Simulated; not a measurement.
`COB(N)S` + NH₃ → `NB(N)S` + CH₃OH  (ligand exchange at a B–O bond)

Gas-phase electronic energies from the program, PBE0-D4/def2-TZVP geometries. CCSD(T)/CBS is the MP2 limit (def2-TZVPP, def2-QZVPP) plus CCSD(T) − MP2 in def2-TZVPP, frozen cores. This one scheme is used for every species. DFT in def2-TZVPP. One conformer a species, not always the lowest.

Question: Is it downhill or uphill in electronic energy at CCSD(T)/CBS, and by how much? (An estimate is asked.)

Answer: the program gave: Uphill: ΔE = +31.2 kJ/mol.

Question: What do these levels give: BLYP-D4, r2SCAN-D4, PBE0-D4, BHLYP-D4, ωB97M-V, PBE, revPBE, BLYP, r2SCAN0, LC-ωPBE, CCSD(T)/def2-SVP, CCSD(T)/def2-TZVPP? (Best estimate.)

Answer: Computed: BLYP-D4 33.2, r2SCAN-D4 32.8, PBE0-D4 28.4, BHLYP-D4 31.3, ωB97M-V 30.6, PBE 27.4, revPBE 25.0, BLYP 28.5, r2SCAN0 29.8, LC-ωPBE 24.9, CCSD(T)/def2-SVP 37.0, CCSD(T)/def2-TZVPP 33.0 kJ/mol.

Largest T1 diagnostic among the species: 0.012.

The D4 term adds +3.8 kJ/mol with B3LYP and +2.3 kJ/mol with PBE0; it sums over pairs of atoms, weighted by their polarisabilities, and B3LYP, whose exchange is more repulsive, gets the larger term. Leaving LDA and LC-ωPBE aside and taking each functional with its dispersion term where it has one, the values, not all of them listed here, spread over 8.7 kJ/mol, from HSE06-D4 to B97M-V. LDA lies +4.1 kJ/mol from PBE without D4. In def2-TZVPP, CCSD(T) changes the Hartree–Fock value by +5.6 kJ/mol (the triples alone add +1.8 kJ/mol) and MP2 changes it by +5.0 kJ/mol.

B3LYP here is the variant with VWN-RPA as its local correlation; programs differ in this.

Wall-clock times of runs on species here (4 to 11 atoms): LC-wPBE/def2-TZVPP single point (2 runs), 0.75 to 2.6 s each; BHLYP-D4/def2-TZVPP single point (4 runs), 0.97 to 3.3 s each; MP2/def2-QZVPP single point (2 runs), 21 s each; PBE0-D4/def2-TZVP vibrational analysis (4 runs), 7.5 s to 2.3 min each. They ran on 2 to 4 threads of AMD EPYC 7R13 or Arm Neoverse V1 (where recorded). Some hosts were shared with other jobs. The program was a development build.
